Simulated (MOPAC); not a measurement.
MOPAC input (PM3):

```
PM3 FORCE THERMO(298,298) PRECISE LET GEO-OK AUX(PRECISION=9) THREADS=1
AsF3

F    -0.83252934 1   -1.19544296 1   -0.50429563 1
As    0.00424562 1   -0.00959034 1    0.39310166 1
F     1.45399390 1   -0.10059460 1   -0.50228128 1
F    -0.63713964 1    1.33144510 1   -0.44475895 1
```

Output:

```
 *******************************************************************************
 **                                                                           **
 **                              MOPAC v23.2.5                                **
 **                                                                           **
 *******************************************************************************
 ** MOPAC's Digital Object Identifier: https://doi.org/10.5281/zenodo.6511958 **
 **                                                                           **
 ** Please cite the open-source release paper for use of this MOPAC version:  **
 ** J. E. Moussa and J. J. P. Stewart (2026)                                  **
 ** MOPAC: An open-source semiempirical molecular orbital program             **
 ** J. Open Source Softw., 11(119), 8025, https://doi.org/10.21105/joss.08025 **
 *******************************************************************************

                              PM3 CALCULATION RESULTS

 *******************************************************************************
 *  PM3        - The PM3 Hamiltonian to be used
 *  GEO-OK     - OVERRIDE INTERATOMIC DISTANCE AND OTHER SAFETY CHECKS
 *  LET        - OVERRIDE SOME SAFETY CHECKS
 *  PRECISE    - TIGHTER CRITERIA TO BE USED
 *  FORCE      - FORCE CALCULATION SPECIFIED
 *  AUX        - OUTPUT AUXILIARY INFORMATION
 *  THERMO     - THERMODYNAMIC QUANTITIES TO BE CALCULATED
 *******************************************************************************
PM3 FORCE THERMO(298,298) PRECISE LET GEO-OK AUX(PRECISION=9) THREADS=1
 AsF3

   ATOM   CHEMICAL          X               Y               Z
  NUMBER   SYMBOL      (ANGSTROMS)     (ANGSTROMS)     (ANGSTROMS)

     1       F         -0.83252934  *  -1.19544296  *  -0.50429563  *
     2      As          0.00424562  *  -0.00959034  *   0.39310166  *
     3       F          1.45399390  *  -0.10059460  *  -0.50228128  *
     4       F         -0.63713964  *   1.33144510  *  -0.44475895  *

          CARTESIAN COORDINATES

    NO.       ATOM           X           Y           Z

     1         F         -0.8325     -1.1954     -0.5043
     2        As          0.0042     -0.0096      0.3931
     3         F          1.4540     -0.1006     -0.5023
     4         F         -0.6371      1.3314     -0.4448

  F: (PM3): J. J. P. STEWART, J. COMP. CHEM. 10, 209 (1989).
 As: (PM3): J. J. P. STEWART, J. COMP. CHEM. 12, 320-341 (1991).

           Empirical Formula: F3 As  =     4 atoms

      MOLECULAR POINT GROUP   :   C3v

      RHF CALCULATION, NO. OF DOUBLY OCCUPIED LEVELS = 13

          HEAT OF FORMATION =    -190.204783 KCALS/MOLE

          CARTESIAN COORDINATE DERIVATIVES

   NUMBER  ATOM         X            Y            Z

     1       F     -0.001472    -0.001699    -0.001913
     2      As     -0.002274     0.002114     0.002594
     3       F      0.001881     0.001647    -0.001906
     4       F      0.001865    -0.002062     0.001226

 DIPOLE           X         Y         Z       TOTAL
 POINT-CHG.     1.980    -2.197    -2.468     3.853
 HYBRID        -0.694     0.770     0.865     1.350
 SUM            1.287    -1.428    -1.603     2.503

          GRADIENT NORM =   0.00665

          MOLECULAR WEIGHT =  131.92

          ROTATIONAL CONSTANTS IN CM(-1)

          A =    0.19611465   B =    0.19611462   C =    0.13806351

           PRINCIPAL MOMENTS OF INERTIA IN UNITS OF 10**(-40)*GRAM-CM**2

          A =      142.7367   B =      142.7367   C =      202.7527

          ORIENTATION OF MOLECULE IN FORCE CALCULATION

    NO.       ATOM         X         Y         Z

     1          F      -1.5116   -0.2162   -0.2428
     2         As       0.1948   -0.2162   -0.2428
     3          F       0.3716    1.4810   -0.2428
     4          F       0.3716   -0.4123    1.4430

    FIRST DERIVATIVES WILL BE USED IN THE CALCULATION OF SECOND DERIVATIVES

    FOR POINT-GROUP C3v  THERE ARE   6 UNIQUE SYMMETRY FUNCTIONS.


(To convert to Hartree/Bohr^2, multiply by (10^(-21) x N x a0^2)/(4.184 x 627.51) =  0.0642)

           FORCE MATRIX IN MILLIDYNES/ANGSTROM

                  F  1      As  2       F  3       F  4
 ------------------------------------------------------
     F    1   5.066601
    As    2   4.879523   9.395316
     F    3   0.397071   4.879428   5.066601
     F    4   0.397068   4.879305   0.397071   5.066601

          HEAT OF FORMATION =    -190.204783 KCALS/MOLE

          ZERO POINT ENERGY       4.324 KCAL/MOL

           NORMAL COORDINATE ANALYSIS (Total motion = 1 Angstrom)

   Root No.       1         2         3         4         5         6

                 1 E       1 E       1 A1      2 E       2 E       2 A1

                 244.9     244.9     289.9     740.7     740.7     763.8

           1    0.0127   -0.0710    0.0741    0.4289    0.0827    0.2953
           2    0.3068   -0.0791    0.1820    0.0001    0.0004    0.0014
           3   -0.2263   -0.1916    0.2044    0.0002   -0.0003    0.0015
           4    0.0128   -0.0715    0.0769   -0.1199   -0.0231   -0.0587
           5   -0.0570   -0.0397   -0.0853   -0.0672    0.0990    0.0651
           6    0.0610   -0.0221   -0.0958   -0.0364   -0.1067    0.0731
           7   -0.2907    0.1298   -0.1887    0.0292   -0.0359   -0.0319
           8   -0.0250   -0.0603   -0.0549    0.2821   -0.3417   -0.2935
           9   -0.0523    0.2923    0.2044   -0.0003   -0.0001    0.0015
          10    0.2275    0.2231   -0.1887    0.0148    0.0444   -0.0319
          11   -0.0571    0.2958    0.2093   -0.0170   -0.0491    0.0354
          12    0.0380   -0.0137   -0.0309    0.1436    0.4211   -0.2914

           MASS-WEIGHTED COORDINATE ANALYSIS (NORMAL COORDINATES)

   Root No.       1         2         3         4         5         6

                 1 E       1 E       1 A1      2 E       2 E       2 A1

                 244.9     244.9     289.9     740.7     740.7     763.8

           1    0.0225   -0.1255    0.1291    0.7097    0.1321    0.5278
           2    0.5441   -0.1398    0.3171    0.0001    0.0006    0.0024
           3   -0.4012   -0.3388    0.3561    0.0004   -0.0004    0.0027
           4    0.0451   -0.2511    0.2661   -0.3941   -0.0733   -0.2083
           5   -0.2007   -0.1394   -0.2952   -0.2209    0.3139    0.2311
           6    0.2149   -0.0774   -0.3316   -0.1195   -0.3383    0.2596
           7   -0.5156    0.2296   -0.3288    0.0484   -0.0574   -0.0571
           8   -0.0442   -0.1066   -0.0956    0.4667   -0.5456   -0.5247
           9   -0.0928    0.5169    0.3561   -0.0005   -0.0001    0.0027
          10    0.4035    0.3946   -0.3288    0.0245    0.0709   -0.0571
          11   -0.1013    0.5232    0.3648   -0.0282   -0.0783    0.0634
          12    0.0673   -0.0243   -0.0538    0.2375    0.6724   -0.5209

          DESCRIPTION OF VIBRATIONS

 VIBRATION          2    1E          ATOM PAIR     ENERGY CONTRIBUTION    RADIAL
 FREQUENCY           244.90         As2 -- F 4         +45.9% ( 67.0%)      0.2%
 TRANSITION DIPOLE   0.9799         As2 -- F 3         +36.1% ( 59.3%)      1.2%
 TRAVEL (Ang.)       0.2040         F 1 -- As2         +18.0% ( 41.9%)     18.8%
 REDUCED MASS        6.6143
 EFFECTIVE MASS     25.7226
 FORCE CONSTANT      0.2337

 VIBRATION          3    1A1         ATOM PAIR     ENERGY CONTRIBUTION    RADIAL
 FREQUENCY           289.87         F 1 -- As2         +33.3% ( 69.2%)      2.2%
 TRANSITION DIPOLE   2.1492         As2 -- F 4         +33.3% ( 69.2%)      2.2%
 TRAVEL (Ang.)       0.1629         As2 -- F 3         +33.3% ( 69.2%)      2.2%
 REDUCED MASS        8.7710
 EFFECTIVE MASS     35.9955
 FORCE CONSTANT      0.4342

 VIBRATION          5    2E          ATOM PAIR     ENERGY CONTRIBUTION    RADIAL
 FREQUENCY           740.69         As2 -- F 4         +55.8% ( 79.4%)     93.7%
 TRANSITION DIPOLE   3.4558         As2 -- F 3         +37.8% ( 65.3%)     85.3%
 TRAVEL (Ang.)       0.0985         F 1 -- As2          +6.3% ( 26.8%)     16.6%
 REDUCED MASS        9.3761
 EFFECTIVE MASS     28.0979
 FORCE CONSTANT      3.0307

 VIBRATION          6    2A1         ATOM PAIR     ENERGY CONTRIBUTION    RADIAL
 FREQUENCY           763.77         As2 -- F 4         +33.3% ( 58.0%)     82.1%
 TRANSITION DIPOLE   1.8065         F 1 -- As2         +33.3% ( 58.0%)     82.1%
 TRAVEL (Ang.)       0.1171         As2 -- F 3         +33.3% ( 58.0%)     82.1%
 REDUCED MASS        6.4434
 EFFECTIVE MASS     25.7625
 FORCE CONSTANT      2.2146

      SYMMETRY NUMBER FOR POINT-GROUP C3v =  3

          SYSTEM IS A GROUND STATE

 AsF3

          MOLECULE IS NOT LINEAR

          THERE ARE  6 GENUINE VIBRATIONS IN THIS SYSTEM
          THIS THERMODYNAMICS CALCULATION IS LIMITED TO
          MOLECULES WHICH HAVE NO INTERNAL ROTATIONS

                    CALCULATED THERMODYNAMIC PROPERTIES
                                          *
   TEMP. (K)   PARTITION FUNCTION   H.O.F.    ENTHALPY  HEAT CAPACITY ENTROPY
                                   KCAL/MOL   CAL/MOLE    CAL/K/MOL  CAL/K/MOL

 298.00  VIB.     0.2997D+01                  1068.4798     7.4513     5.7665
         ROT.     0.2417D+05                   888.2803     2.9808    23.0372
         INT.     0.7243D+05                  1956.7601    10.4321    28.8037
         TRA.     0.1465D+28                  1480.4672     4.9680    40.5415
         TOT.                     -190.205    3437.2272    15.4002    69.3452

   *: NOTE: HEATS OF FORMATION ARE RELATIVE TO THE
            ELEMENTS IN THEIR STANDARD STATE AT 298K
              (=  Standard Enthalpy of Formation).

            Hvib:  Zero-point energy is not included.
                   frequencies of less than zero cm-1 are not included.
            Hrot = (3/2)RT
            Htra = (3/2)RT + pV = (5/2)RT

            Heat capacity is Cp, not Cv

          For more information, see: HTTP://OpenMOPAC.net/Manual/thermochemistry.html

           FORCE CONSTANT IN CARTESIAN COORDINATES (Millidynes/A)

    ATOM   CHEMICAL       X               Y               Z
   NUMBER   SYMBOL  FORCE CONSTANT  FORCE CONSTANT  FORCE CONSTANT

      1       F        5.045793        0.306671        0.304700
      2      As        5.443297        5.424836        5.399137
      3       F        0.371568        4.980896        0.304700
      4       F        0.371569        0.384827        4.900768

 **********************
 *                    *
 * JOB ENDED NORMALLY *
 *                    *
 **********************

 == MOPAC DONE ==
```
